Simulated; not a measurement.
Species: Lv. Configuration: [Rn] 5f14 6d10 7s2 7p4 (a chosen configuration; the ground configuration is not known).

Method: non-relativistic Kohn-Sham, SCAN, spin-polarised, spherical densities, point nucleus; open shells are filled with parallel spins first (spin-orbit coupling, left out, can overturn this in heavy ions); meta-GGA in the generalised Kohn-Sham scheme; relativity is left out, which matters for an element this heavy; computed with a radial shooting solver on a logarithmic mesh with Libxc functionals.

Energy parts (hartree):
part                        energy
total                  -44494.3411
kinetic                 44487.4293
electron-nucleus      -105328.8480
Hartree                 16983.2528
exchange-correlation     -636.1753

Orbitals (lengths in bohr, moments of r in powers of bohr; r(max) is where P^2 peaks; r(90%) holds 90 % of the orbital's charge):
| orbital | occ. | eigenvalue (hartree) | <r^4> | r(90%) | r(max) |
|---|---|---|---|---|---|
| 1s up | 1 | -5978.778 | 1.287e-07 | 0.0231 | 0.008650 |
| 1s down | 1 | -5978.777 | 1.287e-07 | 0.0231 | 0.008650 |
| 2s up | 1 | -1088.691 | 0.00001940 | 0.0826 | 0.04647 |
| 2s down | 1 | -1088.691 | 0.00001940 | 0.0826 | 0.04647 |
| 2p up | 3 | -1061.026 | 0.00001188 | 0.0731 | 0.03590 |
| 2p down | 3 | -1061.025 | 0.00001188 | 0.0731 | 0.03590 |
| 3s up | 1 | -297.9732 | 0.0005813 | 0.192 | 0.1238 |
| 3s down | 1 | -297.9723 | 0.0005813 | 0.192 | 0.1238 |
| 3p up | 3 | -283.6379 | 0.0004937 | 0.185 | 0.1155 |
| 3p down | 3 | -283.6369 | 0.0004937 | 0.185 | 0.1155 |
| 3d up | 5 | -256.8629 | 0.0003015 | 0.164 | 0.08938 |
| 3d down | 5 | -256.8620 | 0.0003015 | 0.164 | 0.08938 |
| 4s up | 1 | -86.69976 | 0.009514 | 0.384 | 0.2620 |
| 4s down | 1 | -86.69933 | 0.009514 | 0.384 | 0.2620 |
| 4p up | 3 | -79.52086 | 0.009369 | 0.383 | 0.2575 |
| 4p down | 3 | -79.52024 | 0.009369 | 0.383 | 0.2575 |
| 4d up | 5 | -66.05769 | 0.008745 | 0.378 | 0.2437 |
| 4d down | 5 | -66.05693 | 0.008745 | 0.378 | 0.2437 |
| 4f up | 7 | -47.17919 | 0.006815 | 0.357 | 0.1989 |
| 4f down | 7 | -47.17837 | 0.006814 | 0.357 | 0.1989 |
| 5s up | 1 | -22.60202 | 0.1286 | 0.733 | 0.5090 |
| 5s down | 1 | -22.60169 | 0.1286 | 0.733 | 0.5090 |
| 5p up | 3 | -19.37189 | 0.1424 | 0.753 | 0.5155 |
| 5p down | 3 | -19.37141 | 0.1424 | 0.753 | 0.5155 |
| 5d up | 5 | -13.48680 | 0.1793 | 0.800 | 0.5283 |
| 5d down | 5 | -13.48599 | 0.1793 | 0.800 | 0.5283 |
| 5f up | 7 | -5.87122 | 0.3027 | 0.914 | 0.5506 |
| 5f down | 7 | -5.86945 | 0.3026 | 0.914 | 0.5507 |
| 6s down | 1 | -4.28759 | 2.199 | 1.49 | 1.004 |
| 6s up | 1 | -4.28752 | 2.198 | 1.49 | 1.004 |
| 6p up | 3 | -3.14354 | 2.948 | 1.60 | 1.055 |
| 6p down | 3 | -3.14352 | 2.936 | 1.60 | 1.056 |
| 6d up | 5 | -1.26916 | 6.943 | 1.99 | 1.196 |
| 6d down | 5 | -1.26447 | 6.716 | 1.98 | 1.197 |
| 7s up | 1 | -0.47092 | 86.34 | 3.76 | 2.283 |
| 7s down | 1 | -0.41710 | 83.83 | 3.72 | 2.251 |
| 7p up | 3 | -0.22796 | 185.3 | 4.55 | 2.635 |
| 7p down | 1 | -0.17709 | 217.2 | 4.72 | 2.640 |

The highest occupied level is 7p down at -4.819 eV. Spin moment in Bohr magnetons: 2. The spin density at the nucleus is -1.279 e/bohr^3 (1s -0.024, 2s -0.033, 3s 0.043, 4s 0.063, 5s 0.215, 6s 0.558, 7s -2.101). The electron density at the nucleus is 1.135e+06 e/bohr^3. Summed over all electrons, <r^2> = 106.3 bohr^2, which gives a Langevin (diamagnetic) susceptibility term of -84.2 x 10^-6 cm^3/mol. Virial ratio -V/T = 2.00016. The density falls to 0.001 e/bohr^3 at r = 5.05 bohr.

The run behind this took 0.68 s (wall time) on one thread (processor not recorded).
